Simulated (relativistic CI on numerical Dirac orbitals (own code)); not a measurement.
# Calculated levels, Bk³⁺

Computed by Dirac-Coulomb-Breit CI, orbitals from a KLI potential per configuration, model QED, valence Slater integrals scaled by 0.7 (own radial code, finite nucleus).

Configurations in the expansion (outside the closed core [Rn]): 5f8.

The lowest level is 5f8 7F_6, with 66 % of that term; Hund's rules for 5f8 give 7F with J = 6, in agreement.

```tsv
No.	Configuration	Term	J	E (cm⁻¹)	%	Landé g	Lifetime (s)
1	5f8	7F	6	0.0	66	1.426	
2	5f8	7F	4	3593.2	38	1.412	1.58e+05
3	5f8	7F	5	5150.5	77	1.447	1.75e-01
4	5f8	7F	2	7432.3	50	1.434	
5	5f8	7F	3	7447.4	63	1.443	2.42e-01
6	5f8	7F	1	9464.6	66	1.450	9.03e-01
7	5f8	7F	0	9546.5	62		
8	5f8	3H	6	12725.7	19	1.099	3.59e-02
9	5f8	7F	4	14471.1	50	1.347	2.70e-02
10	5f8	5L	10	16915.2	60	1.147	
11	5f8	5D	4	16956.0	34	1.143	3.11e-02
12	5f8	5H	7	17682.7	23	1.100	1.61e-01
13	5f8	5H	5	18534.7	30	1.123	3.63e-02
14	5f8	7F	2	19002.3	35	1.386	1.82e-02
15	5f8	5L	8	19526.6	35	1.099	6.86e+00
16	5f8	5G	3	19661.4	39	0.888	4.81e-02
17	5f8	5L	9	20025.9	58	1.126	1.26e+00
18	5f8	5L	6	20574.8	31	1.000	3.71e-02
19	5f8	5G	2	21386.4	63	0.531	7.59e-02
20	5f8	5F	5	22369.6	26	1.215	2.65e-02
21	5f8	3H	6	22895.5	26	1.122	4.48e-02
22	5f8	3P	0	23360.5	37		1.59e-02
23	5f8	5L	7	23509.4	29	1.089	1.51e-01
24	5f8	3H	5	24341.4	24	1.157	3.00e-02
25	5f8	5F	4	24343.4	34	1.219	9.89e-02
26	5f8	5D	3	24399.6	36	1.335	2.91e-02
27	5f8	3I	7	25111.2	25	1.126	
28	5f8	5I	8	26150.3	41	1.137	
29	5f8	5P	2	26397.1	29	1.494	
30	5f8	5I	4	26508.8	31	0.843	
31	5f8	5F	1	27089.2	44	0.592	
32	5f8	5G	6	27447.8	45	1.233	
33	5f8	5H	4	27514.5	26	1.000	
34	5f8	3O	10	27578.2	31	1.028	
35	5f8	5F	2	27787.2	31	1.156	
36	5f8	5K	9	27894.2	38	1.143	
37	5f8	5K	8	28188.7	47	1.114	
38	5f8	5D	3	28296.3	54	1.456	
39	5f8	5K	5	28581.5	28	0.932	
40	5f8	5H	6	28659.6	41	1.094	
41	5f8	5G	5	29011.3	28	1.151	
42	5f8	5H	3	29058.7	48	0.738	
43	5f8	3D	3	29252.4	25	1.240	
44	5f8	5D	4	30500.9	23	1.149	
45	5f8	5D	1	30756.4	28	1.190
```

Energies count from the lowest computed level; lifetimes are radiative, by E1, M1, E2, M2 decay to levels of this space only; some are left blank where a channel outside the calculation adds to the decay or the decay crosses a small, uncertain gap.

The mean weight of the leading LS term, summed over parents, in these 45 levels is 39 %, and that of the leading jj configuration (from the same eigenvectors) 56 %, so jj coupling describes them better and the LS labels are nominal.

One configuration and one scale for all Slater integrals: terms of lower spin can come out thousands of cm⁻¹ low, and their order can be wrong.

LS names give the leading component of a level, which can be under half, so a name can repeat, a term be missing and a line seem to break the LS rules.

Cost: the calculation behind this took 0.21 s of wall time on one thread (processor not recorded).
